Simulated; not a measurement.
Results of a calculation; reference values are marked as such.
All-electron atom: Lr96+ in [He] 2s2 2p3.

Level of theory: scalar-relativistic Kohn-Sham, PBEsol, spin-polarised, spherical densities, finite nucleus; open shells are filled with parallel spins first (spin-orbit coupling, left out, can overturn this in heavy ions); Fermi nuclear charge, rms radius 5.95 fm (estimated from 0.836 A^(1/3) + 0.57 fm) (a radial shooting solver on a logarithmic mesh with Libxc functionals).

Energy parts (hartree):
total: -19843.3408
kinetic: 27645.2238
electron-nucleus: -48026.1912
Hartree: 697.8750
exchange-correlation: -160.2484

Orbitals (lengths in bohr, moments of r in powers of bohr; <r^-3> diverges for s and p1/2):
orbital  occ.  eigenvalue (hartree)  <1/r>  <r^-3>
1s up       1             -6116.779  153.1       -
1s down     1             -6113.821  153.2       -
2s up       1             -1530.181  37.07       -
2s down     1             -1524.726  37.00       -
2p up       3             -1302.522  28.75   83340
2p down     0             -1296.549  28.71   83110

The highest occupied level is 2p up at -35443 eV. Spin moment in Bohr magnetons: 3. The spin density at the nucleus is -3354 e/bohr^3 (1s -7328, 2s 3973). For comparison, the ionisation energy in NIST's Atomic Spectra Database is 33900 eV (theoretical). In exact Kohn-Sham theory the highest level is minus the ionisation energy, but local and semilocal functionals leave it too shallow, through self-interaction and a potential that decays too fast; potentials with the right tail come closer. Summed over all electrons, <r^2> = 0.01303 bohr^2, which gives a Langevin (diamagnetic) susceptibility term of -0.0103 x 10^-6 cm^3/mol. The density falls to 0.001 e/bohr^3 at r = 0.22 bohr.

The run behind this took 0.07 s of wall time on one thread (processor not recorded).
